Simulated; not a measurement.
`BC(F)C[SiH3]` and `BC(F)BC` differ in one atom or group.

PBE0-D4/def2-TZVP geometries, multiplicity 1. Each molecule was computed in one conformer, which needn't be the lowest.

```csv
property,`BC(F)C[SiH3]`
size of the dipole moment (PBE/def2-TZVPP) / D,1.69
LUMO energy (PBE0/def2-TZVPP) / eV,-1.37
LUMO energy (B3LYP/def2-TZVPP) / eV,-1.59
HOMO energy (PBE/def2-TZVPP) / eV,-6.99
size of the dipole moment (ωB97M-V/def2-TZVPP) / D,1.77
HOMO energy (B3LYP/def2-TZVPP) / eV,-8.19
```

Question: What does the change do to each property? (Estimate.)

Answer: The calculation gave: 
| property | `BC(F)BC` | shift |
| --- | --- | --- |
| size of the dipole moment (PBE/def2-TZVPP) / D | 2.14 | 0.45 |
| LUMO energy (PBE0/def2-TZVPP) / eV | -1.78 | -0.41 |
| LUMO energy (B3LYP/def2-TZVPP) / eV | -2.02 | -0.43 |
| HOMO energy (PBE/def2-TZVPP) / eV | -7.00 | -0.01 |
| size of the dipole moment (ωB97M-V/def2-TZVPP) / D | 2.23 | 0.46 |
| HOMO energy (B3LYP/def2-TZVPP) / eV | -8.31 | -0.12 |

With PBE0 the HOMO falls by 0.13 eV and the LUMO falls by 0.41 eV, so the gap narrows by about 0.28 eV. PBE moves the HOMO by -0.01 eV and ωB97M-V by -0.19 eV. Dipoles are sizes alone; their direction can turn.

B3LYP here is the variant with VWN-RPA as its local correlation; programs differ in this.

Positive LUMOs are unbound, so they and the gaps depend on the basis.

Wall times of runs on species here (12 to 13 atoms): PBE0-D4/def2-TZVPP single point (2 runs), 2.9 to 6.5 s each; wB97M-V/def2-TZVPP single point (2 runs), 14 to 21 s each; B97M-V/def2-TZVPP single point, 19 s; PBE0-D4/def2-TZVP relaxation (2 runs), 34 to 96 s each; PBE0-D4/def2-TZVP vibrational analysis, 5.4 min. They ran on 4 threads of Arm Neoverse V1 (where recorded). Some hosts were shared with other jobs. The program was a development build.
